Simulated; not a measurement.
Basis-set extrapolation for CH$_{5}$BClNSi, SMILES `Cl[SiH2]B1CN1` (PBE0-D4/def2-TZVP geometry, frozen core). Multiplicity 1, RHF reference.

|  | def2-TZVPP | def2-QZVPP |
| --- | --- | --- |
| HF | -868.433629 | -868.460801 |
| MP2 correlation | -0.775869 | -0.836234 |
| CCSD(T) correlation | -0.862450 | not run |

Energies in hartree. Use E(X) = E(∞) + A·exp(−7.88·√X) for Hartree–Fock and E(X) = E(∞) + B·X^(−2.97) for correlation, with X = 3 and 4, and add CCSD(T) minus MP2 of the smaller set to the MP2 limit.

Question: What is the CCSD(T) energy at the basis-set limit?

Answer: HF limit: -868.460801 + (-0.027172) × 0.13774 = -868.46454. MP2 limit: -0.836234 + (-0.060365) × 0.74074 = -0.88095. Higher-order term: -0.862450 − (-0.775869) = -0.08658. Total: -869.43207 hartree, 357.0 kJ/mol below CCSD(T)/def2-TZVPP.

Wall-clock times of runs on this molecule (10 atoms): PBE0-D4/def2-TZVPP single point, 3.1 s; PBE0-D4/def2-TZVP vibrational analysis, 2.3 min. They ran on 4 threads of Arm Neoverse V1 (where recorded). Some hosts were shared, and the program was a development build.
